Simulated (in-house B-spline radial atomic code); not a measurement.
Successive ionisation energies of berkelium; each step leads to the configuration of the next row (after the last: [Xe] 4f14 5d3/2(4) 5d5/2(4)). Dirac energy differences include first-order Breit, QED and recoil terms. NIST's values go from ground level to ground level; the uncertainty of those that are theory runs from under 0.1 % in few-electron ions to several per cent in heavy many-electron ones. Computed with an all-electron radial atomic-structure program (B-spline basis): Dirac-Hartree-Fock, jj configuration that fills j = l - 1/2 first, finite nuclei.

A number in brackets counts the electrons of a j subshell.

```json
{"ion": "Bk15+", "configuration": "[Xe] 4f14 5d10 5f5/2(2) 6s2", "ionisation energy (eV)": "267.4", "tabulated value (eV)": "279", "tabulated kind": "tabulated theory", "computed minus tabulated (eV)": "-11.6", "highest orbital": "5f5/2", "largest mean radius (bohr)": "1.1489"}
{"ion": "Bk16+", "configuration": "[Xe] 4f14 5d10 5f5/2(1) 6s2", "ionisation energy (eV)": "292.3", "tabulated value (eV)": "303", "tabulated kind": "tabulated theory", "computed minus tabulated (eV)": "-10.7", "highest orbital": "5f5/2", "largest mean radius (bohr)": "1.133"}
{"ion": "Bk17+", "configuration": "[Xe] 4f14 5d10 6s2", "ionisation energy (eV)": "?", "tabulated value (eV)": "?", "tabulated kind": "tabulated theory", "computed minus tabulated (eV)": "?", "highest orbital": "?", "largest mean radius (bohr)": "?"}
{"ion": "Bk18+", "configuration": "[Xe] 4f14 5d10 6s1", "ionisation energy (eV)": "?", "tabulated value (eV)": "?", "tabulated kind": "tabulated theory", "computed minus tabulated (eV)": "?", "highest orbital": "?", "largest mean radius (bohr)": "?"}
{"ion": "Bk19+", "configuration": "[Xe] 4f14 5d10", "ionisation energy (eV)": "497.7", "tabulated value (eV)": "497", "tabulated kind": "tabulated theory", "computed minus tabulated (eV)": "0.7", "highest orbital": "5d5/2", "largest mean radius (bohr)": "0.74409"}
{"ion": "Bk20+", "configuration": "[Xe] 4f14 5d3/2(4) 5d5/2(5)", "ionisation energy (eV)": "527.6", "tabulated value (eV)": "526", "tabulated kind": "tabulated theory", "computed minus tabulated (eV)": "1.6", "highest orbital": "5d5/2", "largest mean radius (bohr)": "0.73678"}
```

(1) Fill in the row of Bk17+.

(2) Fill in the row of Bk18+.

## Answers

(1) ionisation energy (eV): 339.2; tabulated value (eV): 339; computed minus tabulated (eV): 0.2; highest orbital: 6s1/2; largest mean radius (bohr): 1.1178.

(2) ionisation energy (eV): 360.6; tabulated value (eV): 361; computed minus tabulated (eV): -0.4; highest orbital: 6s1/2; largest mean radius (bohr): 1.1064.

Cost: 7 timed runs behind this took 0.79 to 1.4 s of wall time each (median 1.3 s), on one thread (processor not recorded).
